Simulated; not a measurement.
This geometry of C3H12BNSi (18 atoms, charge 0, multiplicity 1) is a first-order saddle point.

Method: RKS BHLYP-D4/STO-3G.

```xyz
18
Properties=species:S:1:pos:R:3
C -1.226 -1.105 -0.085
N 0.173 -0.723 0.273
C 0.995 -1.968 0.497
C 0.755 0.118 -0.829
B 0.264 1.611 -0.851
Si -0.558 2.455 0.717
H -1.663 -1.682 0.735
H -1.289 -1.705 -1.006
H -1.823 -0.199 -0.224
H 1.855 -2.006 -0.178
H 1.370 -1.983 1.528
H 0.403 -2.875 0.339
H 1.837 0.206 -0.639
H 0.669 -0.371 -1.813
H 0.503 2.218 -1.819
H -1.808 1.839 1.049
H 0.315 2.332 1.847
H -0.809 3.850 0.512
```

Which two structures does it join? (They come from a converged band through this point; their orientation in space is the band's.)

No bond is made or broken. The dihedral C4–N2–C3–H10 goes from -59 to 62°. The two ends are copies of one structure, up to a mirror image or an exchange of like atoms.

First end point:

```xyz
18
Properties=species:S:1:pos:R:3
C -1.198 -1.108 -0.123
N 0.187 -0.728 0.297
C 0.993 -1.980 0.443
C 0.802 0.142 -0.767
B 0.296 1.629 -0.785
Si -0.622 2.443 0.747
H -1.647 -1.736 0.652
H -1.220 -1.660 -1.075
H -1.805 -0.206 -0.234
H 1.066 -2.558 -0.490
H 2.004 -1.717 0.768
H 0.533 -2.613 1.208
H 1.876 0.228 -0.533
H 0.756 -0.334 -1.760
H 0.561 2.253 -1.736
H -1.981 1.990 0.803
H 0.016 2.093 1.980
H -0.653 3.872 0.658
```

Last end point:

```xyz
18
Properties=species:S:1:pos:R:3
C -1.207 -1.108 -0.020
N 0.202 -0.719 0.303
C 1.015 -1.968 0.434
C 0.749 0.119 -0.822
B 0.245 1.607 -0.848
Si -0.565 2.462 0.721
H -1.607 -1.712 0.800
H -1.288 -1.688 -0.952
H -1.819 -0.207 -0.119
H 2.044 -1.698 0.689
H 0.603 -2.579 1.243
H 1.030 -2.572 -0.486
H 1.836 0.210 -0.658
H 0.641 -0.384 -1.796
H 0.443 2.203 -1.832
H -1.915 2.010 0.887
H 0.161 2.147 1.915
H -0.606 3.889 0.595
```

How far does it lie above each of them?

0.184 eV above the first and 0.184 eV above the second. This is the barrier of this one path; another mechanism may lie lower. Limits of this set-up: minimal basis.

The run took 5.7 min on 1 thread of Intel(R) Xeon(R) Platinum 8488C (Sapphire Rapids) (shared host), peak memory 0.15 GiB.
